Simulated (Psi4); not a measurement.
FIn (SMILES [F][In]), singlet, geometry from GFN2-xTB (such geometries of metal compounds can be far from the true shape) (core potentials on In).

Psi4 was given this input:
```
memory 2 GB

molecule {
0 1
In   -0.00000000   -0.00000000   -0.31421463
F     0.00000000    0.00000000    1.71072408
}

set {
  basis def2-sv(p)
}

energy('b3lyp')
print_variables()
```

Problem. What does this run give for the number of basis functions, nuclear repulsion energy?

Solution. 
| Property | Value |
|---|---|
| number of basis functions | 40 |
| nuclear repulsion energy | 49.3914 Eh |
